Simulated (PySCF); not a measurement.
Dy(CH3)3: from a saddle point downhill

PySCF 2.14.0, RKS PBE0, Dy lcecp-1-SVP with ECP55, C def2-SVP, H def2-SVP; non-relativistic Hamiltonian with scalar-relativistic core potentials where named; density fitting; no spin-orbit coupling. Relaxed within the symmetry of its start, the geometry (C3h) is

```xyz
13

Dy    0.0000    0.0000    0.0000
C     2.3903   -0.0133    0.0000
H     2.8196    0.5122   -0.8776
H     2.8196    0.5122    0.8776
H     2.8464   -1.0226    0.0000
C    -1.1836    2.0767    0.0000
H    -1.8533    2.1857   -0.8776
H    -1.8533    2.1857    0.8776
H    -0.5376    2.9763    0.0000
C    -1.2067   -2.0634    0.0000
H    -0.9662   -2.6979   -0.8776
H    -0.9662   -2.6979    0.8776
H    -2.3088   -1.9537    0.0000
```

and its lowest harmonic modes are -80, -63, -63, -52, 97, 97 cm⁻¹ (negative: unstable). It was moved along the lowest mode and relaxed again, within the group C3 that the move left.

Q: Where does it end, and how much lower?

A: In C3, 0.114 eV lower, after 19 steps:
```xyz
13

Dy    0.0000    0.0000   -0.8178
C     2.2136   -0.0001    0.0103
H     2.9912    0.2781   -0.7289
H     2.3147    0.7228    0.8431
H     2.5060   -0.9884    0.4149
C    -1.1067    1.9171    0.0103
H    -1.7364    2.4514   -0.7289
H    -1.7833    1.6432    0.8431
H    -0.3970    2.6644    0.4149
C    -1.1069   -1.9170    0.0103
H    -1.2548   -2.7295   -0.7289
H    -0.5314   -2.3660    0.8431
H    -2.1090   -1.6760    0.4149
```

Q: How do the contacts change?

A: 
| contact | saddle (Å) | end (Å) |
| --- | --- | --- |
| Dy1–C2 (CH3) | 2.390 | 2.363 |
| Dy1–C6 (CH3) | 2.390 | 2.363 |
| Dy1–C10 (CH3) | 2.390 | 2.363 |


No frequency check is given for the end, and other unstable modes may remain.

An lcecp potential fixes the number of 4f electrons, so in runs with it no electron can move into or out of that shell.

State: singlet in the valence, with the 4f electrons in the core potential.

Run times: 3 timed runs behind this (inputs of 13 atoms) took 91 s to 3.2 min of wall time each, on 2 threads of Arm Neoverse V1. The hosts were shared with other jobs.
